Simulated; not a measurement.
`CC[N]([AlH2])[SiH3]` + `NC(O)=S` → `NC(=S)[O][AlH2]` + `CCN[SiH3]`  (ligand exchange at the Al–N bond)

Program: an electronic-structure code. Geometries: PBE0-D4/def2-TZVP. ΔE: electronic, gas phase. CCSD(T)/CBS is the MP2 limit (def2-TZVPP, def2-QZVPP) plus CCSD(T) − MP2 in def2-TZVPP, frozen cores. DFT in def2-TZVPP. B3LYP here is the variant with VWN-RPA as its local correlation; programs differ in this. Each species was taken in one conformer, which may not be the lowest.

`CC[N]([AlH2])[SiH3]`:

Cartesian coordinates in Å:
```
C 0.342 -1.068 1.558
C 0.851 0.066 0.687
N -0.089 0.452 -0.373
Al -1.064 1.937 -0.197
Si -0.147 -0.562 -1.773
H 1.077 -1.326 2.324
H 0.140 -1.966 0.968
H -0.587 -0.782 2.059
H 1.057 0.937 1.319
H 1.814 -0.219 0.242
H -2.093 2.324 -1.332
H -0.818 2.783 1.121
H -0.658 -1.933 -1.488
H -1.044 0.080 -2.767
H 1.220 -0.723 -2.349
```

`NC(O)=S`:

Z-matrix (Å, degrees):
```
N
C 1 1.335
H 1 1.002 2 118.9
H 1 1.005 2 120.7 3 -179.9
O 2 1.337 1 111.1 3 179.9
S 2 1.647 1 125.7 3 -0.1
H 5 0.966 2 105.9 1 180.0
```

`NC(=S)[O][AlH2]`:

Cartesian coordinates in Å:
```
N -0.336 0.326 1.370
C -0.045 -0.849 0.777
S -0.013 -2.277 1.587
O 0.215 -0.761 -0.521
Al 0.328 0.367 -1.796
H -0.349 1.192 0.858
H -0.541 0.323 2.352
H 0.702 -0.199 -3.209
H 0.042 1.878 -1.418
```

`CCN[SiH3]`:

```xyz
13

C     1.443   -1.013   -0.866
C     0.741    0.203   -0.295
N    -0.376   -0.165    0.552
Si   -1.769    0.813    0.763
H     0.748   -1.620   -1.450
H     2.277   -0.719   -1.508
H     1.847   -1.640   -0.065
H     0.352    0.816   -1.116
H     1.471    0.832    0.235
H    -0.121   -0.794    1.298
H    -2.737    0.037    1.582
H    -2.338    1.125   -0.576
H    -1.536    2.123    1.446
```

| level | ΔE (kcal/mol) |
| --- | --- |
| B3LYP-D4 | -2.5 |
| B3LYP | -4.1 |

Question: What does CCSD(T)/CBS give? (An estimate is asked.)

Answer: The calculation gave: -1.4 kcal/mol. The listed levels differ from it by -1.1, -2.7 kcal/mol.

Largest T1 diagnostic among the species: 0.017.

The D4 term adds +1.6 kcal/mol with B3LYP and +0.9 kcal/mol with PBE0; it sums over pairs of atoms, weighted by their polarisabilities, and B3LYP, whose exchange is more repulsive, gets the larger term. In def2-TZVPP, CCSD(T) changes the Hartree–Fock value by +5.1 kcal/mol (the triples alone add +0.9 kcal/mol) and MP2 changes it by +5.5 kcal/mol.

CCSD(T)/CBS has its own doubt, a few kJ/mol and more with outer-core shells, so smaller differences from it don't rank the levels.

Wall-clock times of runs on species here (7 to 15 atoms): PBE0-D4/def2-TZVPP single point (4 runs), 2 to 10 s each; B3LYP-D4/def2-TZVPP single point (4 runs), 3.1 to 15 s each; MP2/def2-QZVPP single point (4 runs), 12 to 57 s each; PBE0-D4/def2-TZVP relaxation (4 runs), 23 s to 1.7 min each; CCSD(T)/def2-TZVPP single point (4 runs), 47 s to 19 min each; PBE0-D4/def2-TZVP vibrational analysis (3 runs), 78 s to 5.6 min each. They ran on 2 to 4 threads of various AMD EPYC and Arm Neoverse processors. The hosts were shared, and the program was a development build.
